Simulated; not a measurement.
The mean radii <r> (bohr) of the occupied orbitals of an atom or ion are listed with their occupations. Calculated with a radial shooting solver on a logarithmic mesh with Libxc functionals: Dirac Kohn-Sham, LB94 model potential, spin-unpolarised, spherical densities, finite nucleus; Fermi nuclear charge, rms radius of each element as measured or else 0.836 A^(1/3) + 0.57 fm.

orbital  occ.      <r>
1s1/2       2  0.01320
2s1/2       2  0.05375
2p1/2       2  0.04321
2p3/2       3  0.05329

Name the element and its charge. Open shells, if any, fill j = l - 1/2 first.

Answer. Z = 94, plutonium, charge +85: Pu85+ in [He] 2s2 2p5. The 1s radius gives Z: for a bare nucleus <r> = (2 gamma + 1)/(2Z) with gamma = sqrt(1 - (Z/c)^2), 0.01306 bohr for Z = 94, and screening makes it slightly larger (0.01320 here). The occupations add up to 9, and the charge is Z minus that.

Run time: the calculation behind this needed 0.04 s of wall time on one thread (processor not recorded).
